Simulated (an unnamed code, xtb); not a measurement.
One start relaxed at several levels (xtb for GFN2-xTB, else the unnamed code in def2-TZVP; the unnamed code runs restricted): trigermane (intended: SMILES [GeH3][GeH2][GeH3]), every atom displaced at random, sigma 0.40 A.

```xyz
11

Ge    -0.4128     1.4134    -1.4320
Ge     1.2374     0.0168    -0.2396
Ge     0.0350    -1.9003     2.0018
H      0.1523     2.6367    -2.6581
H     -1.7695     0.8906    -0.8359
H     -0.9492     2.3598     0.4288
H      1.7066     0.5038    -1.0328
H      0.8261    -0.6700    -1.7553
H     -1.2480    -2.8640     0.9625
H     -0.4229    -0.2141     3.3793
H      0.8450    -2.1728     1.1813
```
Charge 0, spin multiplicity 1.

Bonds are judged by distance (1.2 times the sum of covalent radii, 1.32 for bridging hydrogen, 1.5 where pieces are held stiffly; atoms across a flat four-ring of two O, N, S or halogen bridges, and doubly bridged s-block atoms, are not joined).

```json
[
 {"level": "GFN2-xTB", "first stationary point": "minimum of the loosely bound pieces", "lowering from it (kcal/mol)": "0.0", "final structure": "complex of Ge2H6 + GeH2 (closest contact Ge···H 2.3 Å), [GeH2].[GeH3][GeH3]", "point group": "C1", "Ge–Ge bonds (Å)": "2.361", "Ge–H bonds (Å)": "1.492 to 1.624", "lowest mode (cm⁻¹)": "52", "rough cost (core-s, shared machine)": "-"},
 {"level": "PBE", "first stationary point": "minimum", "lowering from it (kcal/mol)": "0.0", "final structure": "same bonds", "point group": "C2v", "Ge–Ge bonds (Å)": "2.439 to 2.440", "Ge–H bonds (Å)": "1.548 to 1.552", "lowest mode (cm⁻¹)": "61", "rough cost (core-s, shared machine)": "300"},
 {"level": "B3LYP (VWN5)", "first stationary point": "minimum", "lowering from it (kcal/mol)": "0.0", "final structure": "same bonds", "point group": "C2v", "Ge–Ge bonds (Å)": "[?]", "Ge–H bonds (Å)": "[?]", "lowest mode (cm⁻¹)": "64", "rough cost (core-s, shared machine)": "600"}
]
```

Problem. Estimate the withheld B3LYP (VWN5) entries.

Solution. 
- B3LYP (VWN5), Ge–Ge bonds (Å): 2.447
- B3LYP (VWN5), Ge–H bonds (Å): 1.540 to 1.544

GFN2-xTB: Another start of this set ends 15.0 kcal/mol lower at this level (the intended structure, SMILES [GeH3][GeH2][GeH3]; C2v).
GFN2-xTB: Distances between the pieces and their soft modes are only loosely converged.
